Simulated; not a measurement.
Calculated with an electronic-structure code (gas phase, PBE0-D4/def2-TZVP geometries, no zero-point term in ΔE). CCSD(T)/CBS is the MP2 limit (def2-TZVPP, def2-QZVPP) plus CCSD(T) − MP2 in def2-TZVPP, frozen cores. This one scheme is used for every species. One conformer a species, not always the lowest.

Reaction (hydrogenolysis of a B–N bond): `CBNCF` + H₂ → `BC` + `NCF`

`CBNCF`:

```xyz
12

C    -1.561   -1.236   -0.159
B    -0.276   -0.526    0.379
N     0.283    0.584   -0.266
C     1.464    1.255    0.123
F     2.533    0.900   -0.690
H    -1.350   -2.292   -0.359
H    -1.974   -0.797   -1.071
H    -2.346   -1.235    0.604
H     0.278   -0.898    1.377
H    -0.132    0.932   -1.118
H     1.362    2.340    0.034
H     1.718    0.974    1.146
```

H₂:

```xyz
2

H     0.337   -0.146   -0.067
H    -0.337    0.146    0.067
```

`BC`:

```xyz
7

B     0.190    0.819    0.256
C    -0.194   -0.629   -0.133
H    -0.405    1.757   -0.195
H     1.134    1.038    0.962
H    -1.235   -0.770   -0.429
H     0.404   -0.817   -1.043
H     0.106   -1.397    0.582
```

`NCF`:

```xyz
7

N    -0.041   -0.310    0.837
C     0.035   -0.074   -0.543
F     0.014    1.289   -0.887
H     0.745    0.073    1.343
H    -0.903    0.023    1.244
H     0.969   -0.473   -0.944
H    -0.819   -0.528   -1.051
```

```tsv
level	ΔE (eV)
MP2/CBS(def2)	1.28
CCSD/CBS(def2)	1.18
```

Q: What does CCSD(T)/CBS give? (Estimate.)

A: The calculation gave: +1.23 eV. The listed levels differ from it by 0.05, -0.05 eV.

Largest T1 diagnostic among the species: 0.012.

The D4 term adds +0.09 eV with B3LYP and +0.05 eV with PBE0; it sums over pairs of atoms, weighted by their polarisabilities, and B3LYP, whose exchange is more repulsive, gets the larger term. From PBE to PBE0 (25 % exact exchange), in def2-TZVPP and without D4, ΔE moves by −0.04 eV. In def2-TZVPP, CCSD(T) changes the Hartree–Fock value by +0.27 eV (the triples alone add +0.06 eV) and MP2 changes it by +0.32 eV.

B3LYP here is the variant with VWN-RPA as its local correlation; programs differ in this.

CCSD(T)/CBS has its own doubt, a few kJ/mol and more with outer-core shells, so smaller differences from it don't rank the levels.

Wall times of runs on species here (2 to 12 atoms): PBE0-D4/def2-TZVPP single point (4 runs), 0.05 to 2.2 s each on 2 to 4 threads; CCSD(T)/def2-QZVPP single point (2 runs), 0.15 to 6.5 s each on 2 threads, plus one NVIDIA H100 GPU for one of the runs; PBE0-D4/def2-TZVP relaxation (4 runs), 0.15 to 20 s each on 2 to 4 threads; CCSD(T)/def2-TZVPP single point (4 runs), 0.1 s to 2.3 min each on 2 to 4 threads; MP2/def2-QZVPP single point (2 runs), 6 to 20 s each on 2 to 4 threads; PBE0-D4/def2-TZVP vibrational analysis (3 runs), 0.15 to 38 s each on 2 threads. They ran on Arm Neoverse V1 or Arm Neoverse V2 (where recorded). Some hosts and some GPUs were shared, so the times are rough. The program was a development build.
